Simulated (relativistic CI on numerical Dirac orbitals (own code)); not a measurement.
# Energy levels of Lr XLVII

Computed by Dirac-Coulomb-Breit CI, KLI orbitals optimised for each configuration, QED by a radiative potential, unscaled Slater integrals (own radial code, finite nucleus).

CI space (outside the closed core [Ar] 3d10): 4s2.4p6.4d10.4f11, 4s2.4p6.4d9.4f12, 4s2.4p6.4d10.4f10.5s, 4s2.4p6.4d8.4f13, 4s2.4p6.4d10.4f9.5s2, 4s2.4p6.4d10.4f10.5p, 4s2.4p5.4d10.4f12, 4s2.4p6.4d10.4f10.5d, 4s2.4p4.4d10.4f13, 4s.4p6.4d10.4f12, 4s2.4p5.4d9.4f13, 4p6.4d10.4f13, 4s.4p6.4d9.4f13, 4s.4p5.4d10.4f13, 4s.4p6.4d10.4f11.5s, 4p6.4d10.4f12.5s. Levels of other configurations are missing.

The lowest level is 4s2.4p6.4d10.4f11 4I°_15/2, with 78 % of that term; Hund's rules for 4s2.4p6.4d10.4f11 give 4I° with J = 15/2, in agreement.

```
No.      Configuration  Term     J   E (eV)    %  Lifetime (s)   jj configuration (%)
  1  4s2.4p6.4d10.4f11   4I°  15/2   0.0000   78                         4f7/2^5 (96)
  2  4s2.4p6.4d10.4f11   2G°   9/2   5.1766   46                         4f7/2^5 (99)
  3  4s2.4p6.4d10.4f11   2H°  11/2   7.3475   51      7.24e-01           4f7/2^5 (96)
  4  4s2.4p6.4d10.4f11   2P°   3/2   8.4882   39                         4f7/2^5 (99)
  5  4s2.4p6.4d10.4f11   2D°   5/2  15.0349   59      1.49e-02           4f7/2^5 (95)
  6  4s2.4p6.4d10.4f11   2F°   7/2  18.5863   48      2.67e-02           4f7/2^5 (94)
  7  4s2.4p6.4d10.4f11   4I°  13/2  22.2990   93      5.33e-06   4f5/2^5 4f7/2^6 (99)
  8  4s2.4p6.4d10.4f11   2H°   9/2  27.2041   39      8.19e-06   4f5/2^5 4f7/2^6 (99)
  9  4s2.4p6.4d10.4f11   4G°  11/2  28.5986   41      1.65e-05   4f5/2^5 4f7/2^6 (96)
 10  4s2.4p6.4d10.4f11   4F°   7/2  29.0604   62      7.03e-06   4f5/2^5 4f7/2^6 (99)
 11  4s2.4p6.4d10.4f11   4S°   3/2  29.8704   49      8.74e-06   4f5/2^5 4f7/2^6 (99)
 12  4s2.4p6.4d10.4f11   2K°  15/2  30.0774   58      1.12e-05   4f5/2^5 4f7/2^6 (95)
 13  4s2.4p6.4d10.4f11   4G°   9/2  32.3136   70      7.17e-06   4f5/2^5 4f7/2^6 (98)
 14  4s2.4p6.4d10.4f11   2D°   5/2  33.1941   51      1.66e-05   4f5/2^5 4f7/2^6 (96)
 15  4s2.4p6.4d10.4f11   2P°   1/2  34.6447   79      1.23e-05   4f5/2^5 4f7/2^6 (99)
 16  4s2.4p6.4d10.4f11   2I°  13/2  35.5647   66      6.24e-05   4f5/2^5 4f7/2^6 (98)
 17  4s2.4p6.4d10.4f11   2I°  11/2  36.5496   47      1.85e-05   4f5/2^5 4f7/2^6 (98)
 18  4s2.4p6.4d10.4f11   4D°   3/2  37.4713   42      7.62e-06   4f5/2^5 4f7/2^6 (97)
 19  4s2.4p6.4d10.4f11   2L°  17/2  37.5639  100      1.81e-04  4f5/2^5 4f7/2^6 (100)
 20  4s2.4p6.4d10.4f11   4D°   7/2  38.0491   66      1.28e-05   4f5/2^5 4f7/2^6 (94)
 21  4s2.4p6.4d10.4f11   4G°   5/2  38.1034   35      8.47e-06   4f5/2^5 4f7/2^6 (98)
 22  4s2.4p6.4d10.4f11   2H°   9/2  43.0706   62      3.64e-05   4f5/2^5 4f7/2^6 (94)
 23  4s2.4p6.4d10.4f11   4I°  11/2  47.4668   66      3.09e-06   4f5/2^4 4f7/2^7 (97)
 24  4s2.4p6.4d10.4f11   2G°   7/2  48.5326   80      2.10e-05   4f5/2^5 4f7/2^6 (85)
 25  4s2.4p6.4d10.4f11   4I°   9/2  50.7242   41      4.45e-06   4f5/2^4 4f7/2^7 (96)
 26  4s2.4p6.4d10.4f11   4F°   5/2  54.7484   48      3.99e-06   4f5/2^4 4f7/2^7 (98)
 27  4s2.4p6.4d10.4f11   4F°   3/2  55.1422   31      4.10e-06   4f5/2^4 4f7/2^7 (97)
 28  4s2.4p6.4d10.4f11   2G°   7/2  55.7275   51      6.03e-06   4f5/2^4 4f7/2^7 (90)
 29  4s2.4p6.4d10.4f11   2K°  13/2  55.9674   61      6.66e-06   4f5/2^4 4f7/2^7 (97)
 30  4s2.4p6.4d10.4f11   2F°   5/2  59.0085   74      9.68e-06   4f5/2^5 4f7/2^6 (76)
```

Energies count from the lowest computed level; ° marks odd parity; lifetimes are radiative, by E1, M1, E2, M2 decay to levels of this space only; some are left blank where a channel outside the calculation adds to the decay or the decay crosses a small, uncertain gap. Filled j subshells are mostly left out of the jj labels.

The mean weight of the leading LS term, summed over parents, in these 30 levels is 58 %, and that of the leading jj configuration (from the same eigenvectors) 96 %, so jj coupling describes them better and the LS labels are nominal.

At this charge energies of transitions that change n are usually good to better than 1 %, and those within a shell (Δn = 0) to a few per cent.

LS names give the leading component of a level, which can be under half, so a name can repeat, a term be missing and a line seem to break the LS rules.

Timing: the calculation behind this took 1.8 s (wall time) on one thread (processor not recorded).
